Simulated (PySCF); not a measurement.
Dipole moment and polarisability of `C[Si@]([SiH3])(C#N)OC=O`

Species: C3H7NO2Si2.
Cartesian coordinates in Å at the GFN2-xTB level; atoms count from 1:
```xyz
15
C3H7NO2Si2 angstrom
C     -0.7281   -1.8255   -0.8788
Si    -0.0914   -0.4251    0.2412
Si     1.9133    0.6849   -0.1181
C     -0.4012   -1.0145    1.9975
N     -0.5218   -1.3738    3.0789
O     -1.3604    0.7174    0.1236
C     -1.1684    1.9766   -0.1114
O     -0.1052    2.5052   -0.2874
H     -1.7811   -2.0335   -0.6993
H     -0.6128   -1.5785   -1.9316
H     -0.1732   -2.7404   -0.6956
H      1.9777    1.2257   -1.4743
H      2.1945    1.6907    0.9007
H      2.9740   -0.3372   -0.0268
H     -2.1203    2.5361   -0.1406
```

Level: CAM-B3LYP/def2-SVPD (PySCF), static field, nuclei fixed, core orbitals frozen in the response. The polarisability tensor in these axes (au):

```
x   98.00  6.27 -3.29
y    6.27 99.75 -6.18
z   -3.29 -6.18 94.91
```

Problem. Diagonalise the tensor; give its mean and Δα, where Δα² is half the sum of the squared differences of the eigenvalues.

Solution. Principal values 90.52, 93.51 and 108.63 au; mean 97.55 au = 14.46 Å³ = 16.08 × 10⁻⁴⁰ C²·m²/J; Δα = 16.82 au (17 % of the mean).

Problem. What is the dipole moment, and where does it point?

Solution. (-0.58, -0.23, -3.58) D, 3.64 D in size, pointing from the negative to the positive side. Measured along this direction, the outermost atoms are N5 at the negative end and H10 at the positive end.

Problem. Refractivity n − 1 of an ideal gas of it at 350 K and 1 atm, from the electronic α?

Solution. N = p/kT = 2.0968 × 10¹⁹ cm⁻³, so n − 1 = 2π × N × 14.46 × 10⁻²⁴ cm³ = 1905 × 10⁻⁶ at long wavelengths, for an ideal gas.

Problem. Find the Langevin capture rate constant for H3+ (3.023 u) meeting this molecule (145.002 u), k = 2.342 × 10⁻⁹ cm³/s × √(α in Å³ / reduced mass in u).

Solution. The reduced mass is 2.96 u, so k = 5.17 × 10⁻⁹ cm³/s. The formula leaves out the permanent dipole, which adds to the capture rate.

Problem. Form Σ f/ω² (atomic units) for the 8 lowest TDDFT singlets, given as eV and f, and set it beside the mean polarisability, which is this sum over all singlets: 5.90, 0.0023; 6.61, 0.0421; 7.03, 0.0433; 7.20, 0.0253; 7.44, 0.0040; 7.47, 0.0170; 7.57, 0.0021; 7.62, 0.0102.

Solution. They add up to 2.21 au, 2.3 % of the 97.55 au; the largest single term is 0.71 au, from the state at 6.61 eV. Terms in order: 0.05, 0.71, 0.65, 0.36, 0.05, 0.23, 0.03, 0.13 au. Higher excitations give the rest. The strengths listed sum to 0.146.

Problem. Give the eigenvalues of the traceless quadrupole moment Θ = ½Σq(3rr − r²1), origin at the centre of nuclear charge.

Solution. -19.29, 7.43, 11.86 D·Å. The values depend on the origin, since the dipole doesn't vanish. The electronic extent ⟨r²⟩ about the same centre is 1406 bohr², a root-mean-square distance of 2.28 Å for the 76 electrons.

Problem. What depolarisation ratio follows for Rayleigh scattering of linearly polarised light, taking the static tensor?

Solution. ρ = 3Δα²/(45ᾱ² + 4Δα²) = 848.3/(428233 + 1131.1) = 0.00198.

One conformer (not necessarily the lowest) at the GFN2-xTB geometry, without solvent, vibrations or thermal averaging.

Timing: the TDDFT CAM-B3LYP/def2-SVPD run behind this (15 atoms in its input) took 2 min on one thread of Arm Neoverse N1, with a peak memory of 1.1 GiB. The host was shared, so the time is rough.
